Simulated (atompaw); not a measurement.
Scattering properties, PAW (atompaw) potential for Mo (Z = 42)

Mo (Z = 42), PAW, made with atompaw 4.2.0.5 (PBEsol, scalar-relativistic). Core [Ar] 3d10 4s2, reference 4p6 4d5 5s0 5p0 (charge +1). Waves: 5s (bound, empty): rc 2.65 bohr; 5s channel at 2.2 Ry: rc 2.65 bohr; 4p (bound): rc 1.70 bohr; 5p (bound, empty): rc 2.65 bohr; 4d (bound): rc 2.65 bohr; 4d channel at -0.05 Ry: rc 2.65 bohr. Local part: bessel scheme, radius 2.60 bohr. Core correction: smooth core density matched at 2.15 bohr. Augmentation charge: besselshape compensation charge, radius 2.55 bohr; PAW radius 2.65 bohr; waves and projectors: custom polynom2 7 10 vanderbiltortho.

The phase is arctan(r·u′/u) with u = r·R(r), unwrapped; energies in Ry, scanned from -5 to 5 Ry. A pole is an energy at which the radial function vanishes at the test radius. The pseudo phase is shifted by a multiple of π to meet the all-electron one at the reference energy, and phase errors are pseudo minus all-electron; the curves can meet again beyond the range given. Levels narrower than the energy grid can be missing from the lists of poles.

Question: For each channel, where are the poles, and over which energies does the pseudopotential scatter like the atom?

Answer:

```csv
channel,radius (bohr),reference energy (Ry),"poles, all-electron","poles, pseudo",unbroken range about the reference energy with phases within 0.05 rad,phase error 1 Ry above the reference energy (rad)
s,2.67,-0.72,1.96,"1.96, 4.61",below 3.9,-0.002
p,2.67,-0.43,"-3.24, 3.16","-3.24, 3.09",the whole range,-0.007
d,2.67,-0.77,-0.30,-0.30,below 1.5,+0.000
```

Phases in the d channel:

| E (Ry) | all-electron | pseudo |
| --- | --- | --- |
| -5.00 | 1.392 | 1.395 |
| -4.76 | 1.387 | 1.390 |
| -4.52 | 1.381 | 1.384 |
| -4.28 | 1.375 | 1.378 |
| -4.04 | 1.368 | 1.371 |
| -3.80 | 1.360 | 1.363 |
| -3.56 | 1.351 | 1.354 |
| -3.32 | 1.341 | 1.343 |
| -3.08 | 1.329 | 1.331 |
| -2.84 | 1.314 | 1.317 |
| -2.60 | 1.297 | 1.299 |
| -2.36 | 1.275 | 1.277 |
| -2.12 | 1.246 | 1.248 |
| -1.88 | 1.205 | 1.207 |
| -1.64 | 1.141 | 1.143 |
| -1.40 | 1.024 | 1.026 |
| -1.16 | 0.736 | 0.738 |
| -0.92 | -0.245 | -0.244 |
| -0.68 | -1.204 | -1.204 |
| -0.44 | -1.489 | -1.489 |
| -0.20 | -1.613 | -1.613 |
| 0.04 | -1.690 | -1.690 |
| 0.28 | -1.750 | -1.749 |
| 0.52 | -1.805 | -1.804 |
| 0.76 | -1.864 | -1.862 |
| 1.00 | -1.936 | -1.929 |
| 1.24 | -2.030 | -2.014 |
| 1.48 | -2.171 | -2.132 |
| 1.72 | -2.401 | -2.310 |
| 1.96 | -2.798 | -2.592 |
| 2.20 | -3.364 | -3.017 |
| 2.44 | -3.848 | -3.500 |
| 2.68 | -4.138 | -3.870 |
| 2.92 | -4.306 | -4.105 |
| 3.16 | -4.411 | -4.252 |
| 3.40 | -4.483 | -4.350 |
| 3.64 | -4.535 | -4.419 |
| 3.88 | -4.575 | -4.470 |
| 4.12 | -4.607 | -4.509 |
| 4.36 | -4.633 | -4.540 |
| 4.60 | -4.656 | -4.566 |
| 4.84 | -4.675 | -4.587 |

Timing: the atompaw run behind this took 4.9 s of wall time on one thread (processor not recorded).
